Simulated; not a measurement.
The numbers below are computed, except where a source is named.
Mean orbital radii <r> (bohr) of the californium ion Cf3+, [Rn] 5f9, of relativity; Dirac values are averaged over j with weights 2j + 1. Spin-unpolarised spherical Kohn-Sham, PBE, point nucleus unless stated (finite: rms radius 5.8435 fm), a radial shooting solver on a logarithmic mesh with Libxc functionals. A level marked "c x" has the speed of light scaled by that factor and shares open shells by 2j + 1; other Dirac levels either fill j = l - 1/2 first or share by 2j + 1.

shell  non-rel.
3p       0.1510
3d       0.1305
4s       0.3365
4p       0.3349
4d       0.3287
4f       0.3110
5s       0.6823
5p       0.7071
5d       0.7734
6s        1.522
6p        1.693
5f        1.043

Give the values at the level "Dirac, c x 100".

Answer. 
shell  Dirac, c x 100  change of magnitude (%)
3p             0.1510                    0.00
3d             0.1305                    0.00
4s             0.3365                    0.00
4p             0.3349                    0.00
4d             0.3287                    0.00
4f             0.3110                    0.00
5s             0.6823                    0.00
5p             0.7071                    0.00
5d             0.7734                    0.00
6s              1.522                    0.00
6p              1.693                    0.00
5f              1.043                    0.00

Time and hardware: of two timed runs behind this, the shorter took 0.13 s of wall time and the longer 0.19 s, on one thread (processor not recorded).
